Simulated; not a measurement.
Species: Mt. Configuration: [Rn] 5f14 6d8 7s1 (a chosen configuration; the ground configuration is not known). All-electron calculation, scalar-relativistic Kohn-Sham, PBE, spin-polarised, spherical densities, point nucleus; open shells are filled with parallel spins first (spin-orbit coupling, left out, can overturn this in heavy ions). Program: a radial shooting solver on a logarithmic mesh with Libxc functionals.

Local quantities along the radius. ELF = 1/(1 + alpha^2) is the electron localisation function; alpha = (tau - tau_W)/tau_unif compares the Pauli kinetic energy density with that of the uniform gas (summed over spins); 4 pi r^2 rho is in e/bohr; s = |grad rho|/(2 (3 pi^2)^(1/3) rho^(4/3)) is the reduced gradient; -r V(r) is the screened charge that the Kohn-Sham potential of spin up presents (atomic units). tau is taken from the large components.

r (bohr)     ELF    alpha  4 pi r^2 rho       s  -r V(r)
0.0004619  1.000  0.01016         26.65   1.459    108.7
0.0006463  1.000  0.01262         38.35   1.210    108.5
0.0008972  1.000  0.01607         53.82   1.029    108.3
0.001256   1.000  0.02147         74.40  0.8944    107.9
0.001743   0.999  0.03010         98.87  0.8050    107.5
0.002439   0.998  0.04590         126.5  0.7512    106.9
0.003413   0.994  0.07748         152.0  0.7327    106.1
0.004738   0.979   0.1462         167.8  0.7466    105.0
0.00663    0.906   0.3214         167.8  0.7818    103.5
0.009277   0.637   0.7556         153.2  0.7809    101.6
0.01288    0.353    1.353         142.4  0.6113    99.10
0.01802    0.419    1.179         161.9  0.3386    95.87
0.02502    0.688   0.6733         207.5  0.2972    91.91
0.03501    0.733   0.6030         224.8  0.4186    86.82
0.04899    0.439    1.131         188.4  0.4605    80.58
0.068      0.419    1.176         189.5  0.2181    73.38
0.09516    0.694   0.6647         224.8  0.2785    64.96
0.1332     0.446    1.115         171.3  0.4183    55.57
0.1848     0.465    1.073         159.5  0.1626    45.94
0.2587     0.698   0.6579         158.3  0.3540    36.19
0.3591     0.318    1.466         79.62  0.4800    27.34
0.5025     0.587   0.8387         69.98  0.2178    19.35
0.7031     0.562   0.8830         51.73  0.4319    12.51
0.9761     0.451    1.103         27.09  0.4899    7.633
1.366      0.528   0.9458         14.16  0.5796    4.382
1.896      0.446    1.116         6.494  0.7408    2.465
2.653      0.363    1.326         2.551   1.022    1.406
3.713      0.185    2.096        0.7019   1.818   0.7980
5.154      0.029    5.743        0.1115   3.907   0.5151
7.212      0.001    31.08      0.007676   11.25   0.2926
10.09      0.000    335.3     0.0001868   44.99  0.08974

On this mesh the ELF has minima near r = 0.015, 0.057, 0.16, 0.36, 0.98 bohr, which separate the shells, and maxima near 0.030 (0.75), 0.095 (0.69), 0.26 (0.70), 0.59 (0.65), 1.4 (0.53).

The run behind this needed 0.43 s of wall time on one thread (processor not recorded).
